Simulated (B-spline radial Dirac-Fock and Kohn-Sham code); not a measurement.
**Compton profile of No⁹⁷⁺**

System: No⁹⁷⁺, configuration 1s2 2s2 2p1.

Calculated with a radial B-spline solver, using the impulse approximation on Dirac-Fock orbitals of the configuration average with a finite nucleus. pz is in atomic units of momentum; subshell profiles are per electron, for a selection of subshells; open shells are spread over both j values by their weights.

```
 pz   J total  J 1s1/2   J 2s1/2   J 2p3/2
  0   0.06802  0.00621    0.0218    0.0128
1.4   0.06784  0.00621    0.0217    0.0128
1.6   0.06779  0.00621    0.0217    0.0128
1.8   0.06773  0.00621    0.0217    0.0128
  2   0.06766  0.00621    0.0216    0.0128
2.5   0.06746  0.00620    0.0215    0.0128
  3   0.06721  0.00620    0.0214    0.0128
  4   0.06659  0.00619    0.0211    0.0128
  5   0.06580  0.00618    0.0207    0.0128
  7   0.06377  0.00615    0.0198    0.0128
 10   0.05974  0.00609    0.0178    0.0127
 15   0.05129  0.00594    0.0140    0.0122
 20   0.04218  0.00574    0.0100    0.0112
 30   0.02681  0.00523   0.00415   0.00816
 40   0.01750  0.00462   0.00149   0.00508
 60  0.009724  0.00337  0.000545   0.00157
100  0.004275  0.00159  0.000416  0.000155
```

J(0) = 0.06802. The 2s1/2 subshell gives the largest part, 64 %.

Mean momentum ⟨p⟩ by subshell (a.u.): 1s1/2 139, 2s1/2 50.9, 2p1/2 64.9, 2p3/2 48.8.
